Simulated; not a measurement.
Results of a calculation; reference values are marked as such.
Valence configurations of neutral americium (all share [Rn]). Code: a radial shooting solver on a logarithmic mesh with Libxc functionals. Model: Dirac Kohn-Sham, LDA (Slater exchange, Perdew-Wang correlation), spin-unpolarised, spherical densities, finite nucleus; open shells fill j = l - 1/2 first; Fermi nuclear charge, rms radius 5.9048 fm. Order these by energy: 5f7 6d2; 5f7 7s2; 5f7.5 7s1.5; 5f7 7p2; 5f6 7s2 7p1; 5f5 6d2 7s2; 5f7 7s1.5 7p0.5; 5f6 6d1 7s2; 5f7 6d1 7p1.

Answer. From the lowest, in eV above it: 5f7 7s2 0.000; 5f6 6d1 7s2 1.278; 5f7 7s1.5 7p0.5 1.319; 5f7.5 7s1.5 1.456; 5f6 7s2 7p1 2.477; 5f7 6d1 7p1 5.034; 5f7 6d2 5.075; 5f7 7p2 5.491; 5f5 6d2 7s2 6.262. NIST lists [Rn] 5f7 7s2 as the ground configuration; this level of theory agrees among the configurations tried. The energies are those of spherical spin-averaged densities, not of single terms. No valid solution was reached for [Rn] 5f8 7s1.

Timing: 10 timed runs behind this (1 unconverged or failed) lasted 0.21 to 2.2 s of wall time each (median 0.23 s), on one thread (processor not recorded).
